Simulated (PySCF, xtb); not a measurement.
C2H9FSi2, SMILES [SiH2]([Si@H](C)F)C. Other conformers were not sampled.

Harmonic wavenumbers (cm⁻¹) from GFN2-xTB (xtb 6.7.1) at its own minimum, in rising order: 18, 96, 111, 132, 159, 172, 214, 396, 443, 559, 611, 648, 674, 731, 748, 777, 802, 816, 820, 827, 845, 1374, 1376, 1486, 1486, 1492, 1496, 2169, 2190, 2223, 3027, 3031, 3031, 3034, 3042, 3045.

### Question
What does PBE-D3(BJ)/def2-SVP (PySCF) give at its own minimum? (An estimate is asked for; the answer gives what the named calculation found.)

### Answer
40, 85, 133, 157, 179, 199, 237, 403, 431, 558, 636, 650, 676, 696, 736, 795, 821, 856, 877, 881, 904, 1212, 1215, 1374, 1381, 1386, 1388, 2134, 2138, 2150, 2973, 2978, 3071, 3079, 3081, 3081. Paired by order, the mean absolute difference is 46 cm⁻¹ and the zero-point energies are 63.0 and 62.3 kcal/mol.
